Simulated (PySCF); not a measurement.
Rh(PH3)(CO)3 (`[O+]#[C-]->[Rh](<-[PH3])(<-[C-]#[O+])<-[C-]#[O+]`) [radical] (doublet state). Theory: PySCF, PBE0-D3(BJ)/def2-SVP geometry optimisation, gas phase, def2 core potentials past Kr.

```
atom  x, y, z in Å
Rh1    0.0231    0.0176   -0.6319
P2     0.0856   -0.3461    1.6844
H3     0.8426    0.5380    2.4990
H4     0.5772   -1.5566    2.2481
H5    -1.1278   -0.2974    2.4229
C6     1.8829    0.4895   -0.7761
O7     2.9705    0.8404   -0.8475
C8    -0.6076    1.3518   -1.8360
O9    -0.9657    2.1292   -2.5944
C10   -1.3951   -1.2383   -0.9821
O11   -2.2857   -1.9281   -1.1865
```

(1) Work out the bond lengths Rh1–P2, Rh1–C10, P2–H3, P2–H4, P2–H5, C6–O7, C8–O9 in bohr.

(2) How far are the heavy atoms from their best plane (unweighted least squares)?

(3) Give the dihedral angles C6–Rh1–P2–H3, C6–Rh1–P2–H4, C8–Rh1–P2–H3.

(4) What are the angles C6–Rh1–C10, P2–Rh1–C10, Rh1–P2–H3, H3–P2–H5, H3–P2–H4, Rh1–P2–H4, H4–P2–H5, Rh1–C6–O7?

(5) Write the matrix of distances between heavy atoms (Å, lower triangle).

Results:

(1) For Rh1–P2 the difference vector is (0.0625, -0.3637, 2.3163) Å, of length 2.3455 Å. 1 bohr = 0.529177 Å. Rh1–P2 4.432; Rh1–C10 3.640; P2–H3 2.685; P2–H4 2.689; P2–H5 2.686; C6–O7 2.164; C8–O9 2.161 bohr.

(2) 0.659 Å rms; Rh1 0.05, P2 1.30, C6 0.45, O7 0.69, C8 0.38, O9 0.53, C10 0.45, O11 0.68 Å (magnitudes).

(3) C6–Rh1–P2–H3 40° (synclinal); C6–Rh1–P2–H4 -80° (synclinal); C8–Rh1–P2–H3 -64° (synclinal). Dihedral signs follow IUPAC: positive where, seen along the central bond, the front bond turns clockwise onto the rear one.

(4) From the scalar product of the two bond vectors; for C6–Rh1–C10 it is -3.1797 Å² over 1.9241 × 1.9265 Å², cos θ = -0.8578. C6–Rh1–C10 149.1°; P2–Rh1–C10 95.6°; Rh1–P2–H3 118.9°; H3–P2–H5 97.8°; H3–P2–H4 96.8°; Rh1–P2–H4 122.2°; H4–P2–H5 96.8°; Rh1–C6–O7 176.3°.

(5) 
```
Rh1   0.000
P2    2.346  0.000
C6    1.924  3.160  0.000
O7    3.068  4.018  1.145  0.000
C8    1.905  3.969  2.841  3.747  0.000
O9    3.048  5.054  3.756  4.495  1.144  0.000
C10   1.926  3.178  3.711  4.837  2.839  3.758  0.000
O11   3.070  4.046  4.836  5.950  3.741  4.493  1.145  0.000
```

No PBE0-D3(BJ)/def2-SVP frequencies stand behind this structure, so it isn't proved a minimum. ⟨S²⟩ = 0.756 (exact for a doublet: 0.75).

On one thread, Arm Neoverse V1 (shared host), this took 3.4 min wall. These figures are those of the optimisation.

For an open-shell metal species like this, the optimisation's SCF solution wasn't tested for stability and no frequencies at its level were run, so a lower state or another shape may exist.
